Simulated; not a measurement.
One change: `CBCN` becomes `CB[CH2][SbH2]`.

PBE0-D4/def2-TZVP geometries, multiplicity 1. Each molecule was computed in one conformer, which needn't be the lowest.

Elements past krypton have def2 core potentials.

```
                                        property  `CBCN`
            HOMO–LUMO gap (PBE0/def2-TZVPP) / eV    6.03
             HOMO energy (B3LYP/def2-TZVPP) / eV   -6.47
             LUMO energy (B3LYP/def2-TZVPP) / eV   -0.91
         HOMO–LUMO gap (ωB97M-V/def2-TZVPP) / eV   10.38
           HOMO energy (ωB97M-V/def2-TZVPP) / eV   -9.12
size of the dipole moment (B3LYP/def2-TZVPP) / D    1.31
```

Task: Give the same properties after the change, and the shifts. (An estimate is asked.)

Result: Computed: 
| property | `CB[CH2][SbH2]` | shift |
| --- | --- | --- |
| HOMO–LUMO gap (PBE0/def2-TZVPP) / eV | 6.55 | 0.52 |
| HOMO energy (B3LYP/def2-TZVPP) / eV | -7.10 | -0.63 |
| LUMO energy (B3LYP/def2-TZVPP) / eV | -0.93 | -0.02 |
| HOMO–LUMO gap (ωB97M-V/def2-TZVPP) / eV | 10.26 | -0.12 |
| HOMO energy (ωB97M-V/def2-TZVPP) / eV | -9.31 | -0.19 |
| size of the dipole moment (B3LYP/def2-TZVPP) / D | 1.10 | -0.21 |

With PBE0 the HOMO falls by 0.57 eV and the LUMO falls by 0.05 eV, so the gap widens by about 0.52 eV. PBE moves the HOMO by -1.08 eV and ωB97M-V by -0.19 eV. Dipoles are sizes alone; their direction can turn.

B3LYP here is the variant with VWN-RPA as its local correlation; programs differ in this.

Spin–orbit coupling is left out; it splits and shifts lone-pair levels of the heavy atoms by tenths of an eV.

Positive LUMOs are unbound, so they and the gaps depend on the basis.

Wall times of runs on species here (12 atoms): PBE0-D4/def2-TZVPP single point (2 runs), 2.3 to 3.5 s each on 2 to 4 threads; wB97M-V/def2-TZVPP single point (2 runs), 7.5 to 15 s each on 2 to 4 threads; B97M-V/def2-TZVPP single point, 12 s on 2 threads; PBE0-D4/def2-TZVP relaxation (2 runs), 46 to 54 s each on 2 to 4 threads; PBE0-D4/def2-TZVP vibrational analysis, 3.1 min on 2 threads. They ran on Arm Neoverse V1 or Intel Xeon Platinum 8488C. The hosts were shared with other jobs. The program was a development build.
